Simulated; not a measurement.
Computed with an electronic-structure code on PBE0-D4/def2-TZVP structures; ΔE is electronic, products minus reactants. CCSD(T)/CBS adds triple-zeta CCSD(T) − MP2 to the extrapolated MP2 energy (def2 sets, frozen cores). Functionals use def2-TZVPP. B3LYP here is the variant with VWN-RPA as its local correlation; programs differ in this. HSE06 is defined as in plane-wave codes. Elements past krypton have def2 core potentials. For Hf, I outer-core shells are correlated without core-valence functions, which leaves a few kJ/mol of doubt a bond. One conformer a species, not always the lowest.

Reaction (redistribution): `[F][Hf]([F])([SH])[Cl]` + `C=C[SiH2]I` → `[F][Hf]([F])([Cl])[I]` + `C=C[SiH2]S`

`[F][Hf]([F])([SH])[Cl]`:

Z-matrix (Å, degrees):
```
Hf
F 1 1.887
S 1 2.430 2 106.9
F 1 1.890 2 111.8 3 -118.3
Cl 1 2.338 2 110.4 3 120.5
H 3 1.348 1 90.7 2 -159.3
```

`C=C[SiH2]I`:

```xyz
9

C    -0.708    1.421    0.123
C     0.307    0.645   -0.248
Si    0.391   -1.142    0.220
I     0.313   -2.538   -1.792
H    -0.759    2.473   -0.145
H    -1.536    1.038    0.713
H     1.108    1.074   -0.846
H     1.659   -1.481    0.909
H    -0.775   -1.490    1.067
```

`[F][Hf]([F])([Cl])[I]`:

```xyz
5

F     0.750    1.737   -0.520
Hf    0.054    0.032   -0.126
F    -0.593   -0.719   -1.727
Cl    1.755   -1.313    0.720
I    -1.966    0.263    1.653
```

`C=C[SiH2]S`:

Z-matrix (Å, degrees):
```
Si
C 1 1.854
S 1 2.141 2 112.0
H 1 1.487 2 107.7 3 -123.2
H 1 1.485 2 112.2 3 115.4
C 2 1.331 1 122.0 3 120.2
H 2 1.088 1 119.2 3 -58.7
H 3 1.344 1 94.5 2 -57.1
H 6 1.087 2 121.6 1 0.6
H 6 1.086 2 122.3 1 -179.5
```

(1) Is it downhill or uphill in electronic energy at CCSD(T)/CBS, and by how much? (Best estimate.)

(2) What do these levels give: LDA (SPW92), BLYP-D4, r2SCAN-D4, B3LYP-D4, HSE06-D4, CAM-B3LYP-D4, ωB97X-V, r2SCAN, CCSD(T)/def2-SVP, SCS-MP2/def2-TZVPP, CCSD(T)/def2-TZVPP, HF/def2-QZVPP? (Best estimate.)

Largest T1 diagnostic among the species: 0.016.

Results:

(1) The program gave: Downhill: ΔE = -26.4 kJ/mol.

(2) Computed: LDA (SPW92) -26.1, BLYP-D4 -24.7, r2SCAN-D4 -27.6, B3LYP-D4 -26.4, HSE06-D4 -26.4, CAM-B3LYP-D4 -27.7, ωB97X-V -27.5, r2SCAN -27.6, CCSD(T)/def2-SVP -26.5, SCS-MP2/def2-TZVPP -30.8, CCSD(T)/def2-TZVPP -30.0, HF/def2-QZVPP -33.1 kJ/mol.

From BLYP to BHLYP (50 % exact exchange), in def2-TZVPP and without D4, ΔE moves by −4.9 kJ/mol. Leaving LDA and LC-ωPBE aside and taking each functional with its dispersion term where it has one, the values, not all of them listed here, spread over 5.6 kJ/mol, from PBE-QIDH to PBE-D4.

Wall times of runs on species here (5 to 10 atoms): BLYP-D4/def2-TZVPP single point (4 runs), 1.7 to 3.2 s each on 2 to 4 threads; LC-wPBE/def2-TZVPP single point (2 runs), 2.3 to 4 s each on 2 to 4 threads; r2SCAN-D4/def2-TZVPP single point (4 runs), 4.1 to 7.5 s each on 2 to 4 threads; CCSD(T)/def2-SVP single point (4 runs), 4.2 to 12 s each on 2 to 4 threads; PBE0-D4/def2-TZVP relaxation (4 runs), 18 to 46 s each on 2 to 4 threads, plus one NVIDIA H100 GPU for one of the runs; CCSD(T)/def2-TZVPP single point (4 runs), 3 s to 2.7 min each on 2 to 4 threads, plus one NVIDIA H100 GPU for one of the runs. They ran on various AMD EPYC and Arm Neoverse processors (where recorded). Some hosts and some GPUs were shared, so the times are rough. The program was a development build.
